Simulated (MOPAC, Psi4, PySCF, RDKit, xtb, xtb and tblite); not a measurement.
Two geometries of SMILES c1(C[CH2][GeH3])ccccc1, relaxed at GFN2-xTB with one dihedral held; other torsions can differ between them too.

Structure A

```
21

Ge    -2.5921    -0.9275    -0.7179
C     -2.0672     0.4686     0.5818
C     -0.8655     1.3346     0.1744
C     -0.7787     1.4707    -1.3167
C     -1.5507     2.4137    -1.9844
C     -1.5164     2.5038    -3.3641
C     -0.7068     1.6512    -4.0955
C      0.0695     0.7118    -3.4398
C      0.0331     0.6226    -2.0591
H     -3.7170    -1.7228    -0.1227
H     -1.4986    -1.9005    -1.0204
H     -3.0861    -0.3731    -2.0116
H     -2.9459     1.1083     0.7034
H     -1.8831     0.0117     1.5554
H     -0.9430     2.3178     0.6442
H      0.0507     0.8613     0.5363
H     -2.1805     3.0842    -1.4159
H     -2.1226     3.2410    -3.8707
H     -0.6805     1.7202    -5.1731
H      0.7078     0.0479    -4.0048
H      0.6535    -0.1025    -1.5495
```

Structure B

```
21

Ge     2.2722    -0.9649    -0.7701
C      2.1006     0.4413     0.6008
C      0.9268     1.3821     0.3160
C      0.8336     2.4345     1.3820
C      0.1041     2.2035     2.5415
C      0.0567     3.1526     3.5467
C      0.7422     4.3471     3.4066
C      1.4742     4.5864     2.2563
C      1.5200     3.6353     1.2527
H      3.4006    -1.9015    -0.4779
H      1.0233    -1.7816    -0.8693
H      2.5142    -0.3774    -2.1239
H      3.0265     1.0185     0.6492
H      1.9675    -0.0200     1.5817
H      0.0004     0.8026     0.2810
H      1.0685     1.8512    -0.6612
H     -0.4342     1.2725     2.6545
H     -0.5174     2.9601     4.4416
H      0.7049     5.0894     4.1903
H      2.0104     5.5171     2.1400
H      2.0920     3.8269     0.3553
```

Problem. Which is lower in energy at the level B3LYP-D3(BJ)/def2-SVP // GFN2-xTB in Psi4, and by how much?

Solution. B is lower, by 5.59 kJ/mol (dihedral Ge1–C2–C3–C4: 30° in A, 180° in B).

E(B) − E(A) in kJ/mol at the other levels, on the same two geometries: GFN2-xTB (xtb and tblite) -2.47; B3LYP/def2-SVP // GFN2-xTB (Psi4) -15.82; PBE/def2-SVP // GFN2-xTB (Psi4) -12.43; PBE-D3(BJ)/def2-SVP // GFN2-xTB (Psi4) -6.79; UFF // GFN2-xTB (RDKit) -23.12; AM1, restricted, heats of formation // GFN2-xTB (MOPAC) -8.66; PM7, restricted, heats of formation // GFN2-xTB (MOPAC) 4.37; GFN1-xTB // GFN2-xTB (xtb) 8.43; restricted B3LYP/6-31G*, spherical d, density fitting // GFN2-xTB (PySCF) -15.70; restricted Hartree-Fock/STO-3G // GFN2-xTB (PySCF) -17.73; restricted B3LYP/3-21G, density fitting // GFN2-xTB (PySCF) -9.17; restricted LDA (SVWN5)/6-31G*, spherical d, density fitting // GFN2-xTB (PySCF) -6.16.
